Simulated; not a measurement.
Problem. Name a neutral molecule of B, Br, C, Cl and H with LUMO energy (PBE0/def2-TZVPP) between -1.55 and -1.25 eV and size of the dipole moment (PBE/def2-TZVPP) between 0.50 and 0.80 D (PBE0-D4/def2-TZVP geometry).

Solution. `CBC(Cl)Br` (-1.35 eV, 0.64 D). Other molecules can fit too; these were computed, each in one conformer that needn't be the lowest.

Wall time of a run on this molecule: PBE0-D4/def2-TZVP relaxation, 50 s. It ran on 4 threads of Arm Neoverse V1. Shared host; development build.
